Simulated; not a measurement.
Species: No101+. Configuration: 1s1. All-electron calculation, Dirac Kohn-Sham, PBE, spin-unpolarised, spherical densities, finite nucleus; Fermi nuclear charge, rms radius 5.9 fm (estimated from 0.836 A^(1/3) + 0.57 fm). Program: a radial shooting solver on a logarithmic mesh with Libxc functionals.

Normalised radial functions P(r) = r R(r) (large component), r in bohr:

```
   r/bohr * 1s1/2, o 2s1/2, + 2p1/2 (the largest magnitude, 7.42, reaches the edge; | marks zero, & curves that meet)
0.0005925                             |+  o     *
0.0007122                             |+   o     *
0.0008561                             |+   o      *
 0.001029                             |+    o       *
 0.001237                             | +    o       *
 0.001487                             | +    o         *
 0.001787                             | +     o         *
 0.002148                             |  +     o          *
 0.002582                             |  +     o            *
 0.003104                             |   +    o             *
 0.003701                             |   +     o              *
 0.004449                             |    +    o               *
 0.005348                             |     +  o                 *
 0.006428                             |      + o                 *
 0.007726                             |       &                  *
 0.009287                             |     o   +               *
  0.01116                             |  o       +            *
  0.01342                             o            +        *
  0.01613                          o  |              +   *
  0.01939                      o      |              *+
   0.0233                  o          |           *    +
  0.02801               o             |       *        +
  0.03367             o               |    *           +
  0.04047            o                |  *           +
  0.04865             o               |*           +
  0.05848                o            |*        +
  0.07029                   o         *      +
  0.08449                       o     *   +
   0.1016                          o  * +
   0.1221                           o *+
   0.1467                            o&
```

1s1/2: eigenvalue -168118 eV, 0 radial nodes, <r> = 0.0115 bohr, 90 % of the charge inside 0.0216 bohr. 2s1/2 (empty): eigenvalue -43698 eV, 1 radial node at r = 0.0136 bohr, <r> = 0.0455 bohr, 90 % of the charge inside 0.0726 bohr. 2p1/2 (empty): eigenvalue -43680 eV, 0 radial nodes, <r> = 0.0357 bohr, 90 % of the charge inside 0.0612 bohr.

Time and hardware: the run behind this needed 0.03 s on one thread (processor not recorded).
